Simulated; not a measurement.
Problem. Rn63+, configuration [Ar] 3d4.5 4f0.5 (fractional occupations, a model configuration). Method: Dirac Kohn-Sham, HCTH/407, spin-unpolarised, spherical densities, finite nucleus; open shells fill j = l - 1/2 first; Fermi nuclear charge, rms radius 5.6915 fm; computed with a radial shooting solver on a logarithmic mesh with Libxc functionals. Some entries of the table are withheld. Estimate them.

orbital,occ.,eigenvalue (eV),<r^2> (bohr^2),<1/r> (bohr^-1)
1s1/2,2,-102915.6,0.0003155,109.1
2s1/2,2,-22371.21,0.004647,27.38
2p1/2,2,-21744.09,(1),27.32
2p3/2,4,-18964.86,(2),21.20
3s1/2,2,-8417.441,0.02784,10.51
3p1/2,2,-8158.737,0.02487,10.43
3p3/2,4,-7460.099,0.02992,8.795
3d3/2,4,-7080.923,(3),(4)
3d5/2,0.5,-6927.648,(5),(6)
4s1/2,0,-4312.938,(7),5.305
4p1/2,0,-4199.836,0.09766,(8)
4p3/2,0,-3940.742,0.1115,(9)
4f5/2,0.5,-3565.019,0.07832,(10)
4f7/2,0,-3543.639,0.07978,(11)

Solution. 
(1) 2p1/2 <r^2> (bohr^2): 0.003238
(2) 2p3/2 <r^2> (bohr^2): 0.004379
(3) 3d3/2 <r^2> (bohr^2): 0.02203
(4) 3d3/2 <1/r> (bohr^-1): 8.663
(5) 3d5/2 <r^2> (bohr^2): 0.02335
(6) 3d5/2 <1/r> (bohr^-1): 8.312
(7) 4s1/2 <r^2> (bohr^2): 0.1016
(8) 4p1/2 <1/r> (bohr^-1): 5.254
(9) 4p3/2 <1/r> (bohr^-1): 4.639
(10) 4f5/2 <1/r> (bohr^-1): 4.298
(11) 4f7/2 <1/r> (bohr^-1): 4.245

Time and hardware: the calculation behind this took 0.14 s of wall time on one thread (processor not recorded).
